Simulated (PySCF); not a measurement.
Isomers of C6H14OP2, mass 164.052 u with the commonest isotopes. Theory: PBE0/pcSseg-1 in PySCF (dipole) on a GFN2-xTB geometry, gas phase. One conformer each, none proved a minimum here; rigid rotors.

Question: Order these by rotational constant A, largest first.
A. `[CH2:1]=[CH:2][P@@:3](=[CH2:4])([CH2:5][PH2:6])[CH2:7][O:8][CH3:9]` with C1–C2–P3–C4 -96°, C2–P3–C5–P6 -82°, P3–C5–P6–H -163° and -70°, C2–P3–C7–O8 -79°, P3–C7–O8–C9 79°
B. `[CH3:1][O:2][CH2:3]/[P:4]=[P:5]/[C:6]([CH3:7])([CH3:8])[CH3:9]` with C1–O2–C3–P4 -179°, O2–C3–P4–P5 -4°
C. `[CH3:1][P:2]([CH3:3])[P@@:4]([CH3:5])(=[O:6])[CH:7]1[CH2:8][CH2:9]1` with C1–P2–P4–C5 -176°, P2–P4–C7–C8 -166°
D. `[CH2:1]=[C:2]([CH3:3])[P@:4]([CH3:5])(=[O:6])[P:7]([CH3:8])[CH3:9]` with C1–C2–P4–C5 125°, C2–P4–P7–C8 169°
E. `[CH3:1]/[CH:2]=[CH:3]/[P@@:4]([CH3:5])(=[O:6])[P:7]([CH3:8])[CH3:9]` with C2–C3–P4–C5 -128°, C3–P4–P7–C8 -175°
F. `[CH2:1]=[CH:2][P:3]([CH2:4][OH:5])[CH2:6][CH2:7][CH2:8][PH2:9]` with C1–C2–P3–C4 -46°, C2–P3–C4–O5 -49°, P3–C4–O5–H 60°, C2–P3–C6–C7 -178°, P3–C6–C7–C8 174°

Answer: F (2684 MHz), B (2361 MHz), C (1796 MHz), E (1740 MHz), D (1558 MHz), A (1473 MHz).

Question: Order these by out-of-plane moment Σ m c² = (Ia + Ib − Ic)/2, largest first.
A. `[CH2:1]=[CH:2][P:3]([CH2:4][OH:5])[CH2:6][CH2:7][CH2:8][PH2:9]` with C1–C2–P3–C4 -46°, C2–P3–C4–O5 -49°, P3–C4–O5–H 60°, C2–P3–C6–C7 -178°, P3–C6–C7–C8 174°
B. `[CH3:1]/[CH:2]=[CH:3]/[P@@:4]([CH3:5])(=[O:6])[P:7]([CH3:8])[CH3:9]` with C2–C3–P4–C5 -128°, C3–P4–P7–C8 -175°
C. `[CH3:1][O:2][CH2:3]/[P:4]=[P:5]/[C:6]([CH3:7])([CH3:8])[CH3:9]` with C1–O2–C3–P4 -179°, O2–C3–P4–P5 -4°
D. `[CH2:1]=[C:2]([CH3:3])[P@:4]([CH3:5])(=[O:6])[P:7]([CH3:8])[CH3:9]` with C1–C2–P4–C5 125°, C2–P4–P7–C8 169°
E. `[CH3:1][P:2]([CH3:3])[P:4]([CH2:5][OH:6])[CH:7]1[CH2:8][CH2:9]1` with C1–P2–P4–C5 -85°, P2–P4–C5–O6 -51°, P4–C5–O6–H 60°, P2–P4–C7–C8 -98°
F. `[CH3:1][P:2]([CH3:3])[P@@:4]([CH3:5])(=[O:6])[CH:7]1[CH2:8][CH2:9]1` with C1–P2–P4–C5 -176°, P2–P4–C7–C8 -166°
G. `[CH2:1]=[CH:2][P@@:3](=[CH2:4])([CH2:5][PH2:6])[CH2:7][O:8][CH3:9]` with C1–C2–P3–C4 -96°, C2–P3–C5–P6 -82°, P3–C5–P6–H -163° and -70°, C2–P3–C7–O8 -79°, P3–C7–O8–C9 79°

Answer: G (156.91 u·Å²), D (134.36 u·Å²), B (85.12 u·Å²), F (82.94 u·Å²), E (67.18 u·Å²), A (58.81 u·Å²), C (58.27 u·Å²).

Question: Order these by dipole moment, largest first.
A. `[CH3:1][P:2]([CH3:3])[P:4]([CH2:5][OH:6])[CH:7]1[CH2:8][CH2:9]1` with C1–P2–P4–C5 -85°, P2–P4–C5–O6 -51°, P4–C5–O6–H 60°, P2–P4–C7–C8 -98°
B. `[CH2:1]=[C:2]([CH3:3])[P@:4]([CH3:5])(=[O:6])[P:7]([CH3:8])[CH3:9]` with C1–C2–P4–C5 125°, C2–P4–P7–C8 169°
C. `[CH2:1]=[CH:2][P@@:3](=[CH2:4])([CH2:5][PH2:6])[CH2:7][O:8][CH3:9]` with C1–C2–P3–C4 -96°, C2–P3–C5–P6 -82°, P3–C5–P6–H -163° and -70°, C2–P3–C7–O8 -79°, P3–C7–O8–C9 79°
D. `[CH3:1][P:2]([CH3:3])[P@@:4]([CH3:5])(=[O:6])[CH:7]1[CH2:8][CH2:9]1` with C1–P2–P4–C5 -176°, P2–P4–C7–C8 -166°
E. `[CH3:1][O:2][CH2:3]/[P:4]=[P:5]/[C:6]([CH3:7])([CH3:8])[CH3:9]` with C1–O2–C3–P4 -179°, O2–C3–P4–P5 -4°

Answer: C (3.42 D), B (2.58 D), D (2.28 D), A (1.64 D), E (1.42 D).

| SMILES | point group | Ia (u·Å²) | Ib (u·Å²) | Ic (u·Å²) | κ | μa (D) | μb (D) | μc (D) |
| --- | --- | --- | --- | --- | --- | --- | --- | --- |
| C=C[P@@](=C)(CP)COC | C1 | 343.18 | 649.04 | 678.40 | -0.91 | 1.99 | 2.49 | 1.22 |
| COC/P=P/C(C)(C)C | C1 | 214.03 | 820.27 | 917.74 | -0.93 | 1.42 | 0.00 | 0.02 |
| CP(C)P(CO)C1CC1 | C1 | 346.98 | 526.52 | 739.14 | -0.29 | 0.92 | 1.23 | 0.55 |
| CP(C)[P@@](C)(=O)C1CC1 | C1 | 281.43 | 551.33 | 666.89 | -0.69 | 0.20 | 0.17 | 2.27 |
| C=C(C)[P@](C)(=O)P(C)C | C1 | 324.38 | 534.53 | 590.19 | -0.75 | 0.61 | 1.01 | 2.29 |
| C=CP(CO)CCCP | C1 | 188.32 | 1225.93 | 1296.63 | -0.98 | 1.38 | 1.49 | 1.00 |
| C/C=C/[P@@](C)(=O)P(C)C | C1 | 290.44 | 658.79 | 779.00 | -0.78 | 0.94 | 0.44 | 2.07 |

Timing: 7 timed runs behind this (PBE0/pcSseg-1 NMR shielding; inputs of 23 atoms) took 42 s to 2.3 min of wall time each (median 55 s), on one thread of various Arm Neoverse processors. The hosts were shared with other jobs.
